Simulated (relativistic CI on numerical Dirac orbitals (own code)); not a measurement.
# Sensitivity of the levels of Cf22+ to α and to the nuclear radius

Method of calculation: Dirac-Coulomb-Breit CI, orbitals from a KLI potential per configuration, derivatives by finite differences, unscaled Slater integrals, QED left out (own radial code, finite nucleus).

CI space (outside the closed core [Kr] 4d10 4f14): 5s2.5p6.5d8, 5s2.5p6.5d7.5f, 5s2.5p5.5d9, 5s2.5p6.5d7.6s, 5s2.5p4.5d10, 5s.5p6.5d9, 5s2.5p6.5d7.6p, 5s2.5p6.5d6.6s2. Levels of other configurations are missing.

With x = (α/α₀)² − 1 an excitation energy changes as ω = ω₀ + qx; K = 2q/ω₀ is the relative enhancement. Terms are leading LS components, so labels can repeat. The field-shift factor is F = δν/δ⟨r²⟩ for the transition from the lowest level.

Lowest level 5s2.5p6.5d8 3F_4.

```tsv
Level	ω₀ (cm⁻¹)	q (cm⁻¹)	K	F (GHz/fm²)
5s2.5p6.5d8 1D_2	16247	-990.8	-0.122	1.02
5s2.5p6.5d8 3P_0	53667	2977	0.111	3.78
5s2.5p6.5d8 3F_3	114372	119400	2.09	19.6
5s2.5p6.5d8 3P_2	132572	120400	1.82	21.1
5s2.5p6.5d8 3P_1	141113	119800	1.7	22.5
5s2.5p6.5d8 1G_4	146840	117600	1.6	21.4
5s2.5p6.5d8 3F_2	243699	239600	1.97	39.4
5s2.5p6.5d8 1S_0	292628	238700	1.63	41.3
5s2.5p6.5d7.6s 5F_5	1049929	-603800	-1.15	2360
5s2.5p5.5d9 1D°_2	1061194	137500	0.259	83.7
5s2.5p5.5d9 3F°_4	1063571	149200	0.28	83.6
5s2.5p5.5d9 3D°_3	1066721	107300	0.201	83.4
5s2.5p6.5d7.6s 3F_4	1066968	-593500	-1.11	2310
```

At this charge energies of transitions that change n are usually good to better than 1 %, and those within a shell (Δn = 0) to a few per cent. Terms inside the open d or f shell come out 10 to 20 % too wide with unscaled integrals.
